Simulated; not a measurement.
Ideal-gas functions of FH₄InSi (`[F][InH][SiH3]`) at 800 K and 1 bar, from a frequency run at PBE0-D4/def2-TZVP.

Molar mass 165.93 g/mol, point group Cs (symmetry number 1), electronic degeneracy 1, moments of inertia 56.721, 206.403, 257.207 u Å². Harmonic wavenumbers (cm⁻¹, unscaled): 37, 94, 297, 327, 452, 478, 509, 571, 846, 933, 940, 1839, 2217, 2232, 2234.

Use S(trans) = R[1.5 ln M + 2.5 ln T − 1.1517]; rotational temperatures θ = 24.2544 K / I; S(rot) = R[ln(√π/σ · √(T³/θAθBθC)) + 1.5]; for each mode x = 1.438777 ν̃/T, S = R[x/(eˣ − 1) − ln(1 − e⁻ˣ)] and H = RT x/(eˣ − 1); 1 cm⁻¹ = 0.0119627 kJ/mol; R = 8.31446 J/(mol·K).

By hand: the entropy, in J/(mol·K).

Translation 193.1. Rotation: θ = 0.4276, 0.1175, 0.0943 K, giving 122.8. Vibration, mode by mode: 30.85, 23.10, 13.63, 12.85, 10.26, 9.82, 9.33, 8.45, 5.58, 4.92, 4.87, 1.36, 0.78, 0.77, 0.76, in all 137.3. Electronic 0.0. Sum 453.2 J/(mol·K).

By hand: H − E and G − E in kJ/mol, counted from the electronic energy.

Zero-point energy ½ × 14006 × 0.0119627 = 83.8; thermal vibration 49.1; translation, rotation and pV give 4 RT = 26.6. H − E = 159.5 kJ/mol, and G − E = 159.5 − 800 × 453.2/1000 = -203.1 kJ/mol.

Vibration gives 30 % of the entropy, 54.0 J/(mol·K) of it from the modes under 150 cm⁻¹: soft modes count most, and the harmonic formula is weakest for them.

Wall-clock times of runs on this molecule (7 atoms): PBE0-D4/def2-TZVP vibrational analysis, 85 s; PBE0-D4/def2-TZVP relaxation, 85 s. They ran on 2 threads (processor not recorded). The program was a development build.
